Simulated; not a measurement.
The gradient vanishes at this geometry of Be2O2 (point group C2v).

```xyz
4

Be    -0.0565     0.0979     0.0000
O      1.2443    -0.6436     0.0000
Be    -1.1229     1.9450     0.0000
O     -0.0647    -1.3993     0.0000
```
Charge 0, spin multiplicity 1.

Minimum or saddle, according to PBE/def2-TZVP, restricted?

Minimum. Vibrational wavenumbers (cm⁻¹): 114, 177, 404, 636, 786, 1197. Another start of this set ends 155.7 kcal/mol lower at this level ([Be]1[O][Be][O]1; D2h). The multiplicity was held at 1; other spin states were not compared, and one may lie lower.
